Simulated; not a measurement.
Consider the cleavage of the Si–Al bond: `C[SiH2][Al]([CH3])[Cl]` + `OC(F)(F)F` → `C[SiH2]OC(F)(F)F` + `[CH3][AlH][Cl]`.

Program: an electronic-structure code. Geometries: PBE0-D4/def2-TZVP. ΔE: electronic, gas phase. CBS: MP2 limit from def2 TZ/QZ plus the TZ coupled-cluster correction, frozen cores. Functionals use def2-TZVPP. B3LYP here is the variant with VWN-RPA as its local correlation; programs differ in this. Each species was taken in one conformer, which may not be the lowest.

`C[SiH2][Al]([CH3])[Cl]`:

```xyz
13

C     0.223    2.158   -0.220
Si    1.371    0.718    0.177
Al    0.243   -1.459    0.217
C    -1.650   -1.784   -0.093
Cl    1.473   -3.128    0.628
H    -0.578    2.235    0.519
H    -0.238    2.032   -1.202
H     0.772    3.102   -0.223
H     2.019    0.953    1.502
H     2.477    0.675   -0.826
H    -1.915   -2.838    0.014
H    -1.936   -1.460   -1.099
H    -2.262   -1.204    0.606
```

`OC(F)(F)F`:

Z-matrix (Å, degrees):
```
C
F 1 1.340
F 1 1.319 2 108.6
O 1 1.341 2 112.3 3 -120.0
F 1 1.340 2 106.5 3 116.8
H 4 0.964 1 109.1 2 -59.9
```

`C[SiH2]OC(F)(F)F`:

Cartesian coordinates in Å:
```
C 0.928 1.502 -0.503
Si 0.969 -0.323 -0.191
O -0.561 -0.994 -0.416
C -1.554 -1.029 0.458
F -2.706 -1.255 -0.162
F -1.677 0.130 1.137
F -1.389 -1.991 1.374
H 0.553 1.717 -1.506
H 1.936 1.916 -0.419
H 0.289 2.008 0.223
H 1.413 -0.639 1.188
H 1.798 -1.041 -1.184
```

`[CH3][AlH][Cl]`:

Cartesian coordinates in Å:
```
C 0.790 -0.193 -0.469
Al -0.888 0.271 0.383
Cl -1.225 -0.301 2.380
H 0.611 -0.801 -1.363
H 1.456 -0.749 0.193
H 1.314 0.707 -0.806
H -2.058 1.066 -0.318
```

```
             level  ΔE (kJ/mol)  difference from CCSD(T)/CBS
          B3LYP-D4        -95.2                         -1.2
           ωB97X-V        -95.5                         -1.5
               PBE        -69.0                         25.0
              PBE0        -75.7                         18.3
    MP2/def2-TZVPP        -99.4                         -5.4
   CCSD/def2-TZVPP        -95.0                         -1.0
CCSD(T)/def2-TZVPP        -91.9                          2.1
SCS-MP2/def2-QZVPP       -104.5                        -10.5
      HF/CBS(def2)       -117.5                        -23.5
     MP2/CBS(def2)       -101.5                         -7.5
       CCSD(T)/CBS        -94.0                            0
```

Largest T1 diagnostic among the species: 0.011.

In def2-TZVPP, CCSD(T) changes the Hartree–Fock value by +22.9 kJ/mol (the triples alone add +3.1 kJ/mol) and MP2 changes it by +15.4 kJ/mol. From PBE to PBE0 (25 % exact exchange), in def2-TZVPP and without D4, ΔE moves by −6.7 kJ/mol.

CCSD(T)/CBS has its own doubt, a few kJ/mol and more with outer-core shells, so smaller differences from it don't rank the levels.

Wall times of runs on species here (6 to 13 atoms): PBE0-D4/def2-TZVPP single point (4 runs), 1.6 to 9.5 s each on 2 to 4 threads, plus one NVIDIA H100 GPU for one of the runs; B3LYP-D4/def2-TZVPP single point (4 runs), 2.4 to 7.5 s each on 2 to 4 threads, plus one NVIDIA H100 GPU for one of the runs; wB97X-V/def2-TZVPP single point (4 runs), 4.1 to 11 s each on 2 to 4 threads, plus one NVIDIA H100 GPU for one of the runs; PBE0-D4/def2-TZVP relaxation (4 runs), 8 to 59 s each on 2 to 4 threads, plus one NVIDIA H100 GPU for one of the runs; CCSD(T)/def2-TZVPP single point (4 runs), 16 s to 1.8 min each on 2 to 4 threads, plus one NVIDIA H100 GPU for one of the runs; PBE0-D4/def2-TZVP vibrational analysis (2 runs), 58 to 60 s each on 2 threads. The processor was AMD EPYC 9R45 (where recorded). Some hosts and some GPUs were shared, and the program was a development build.
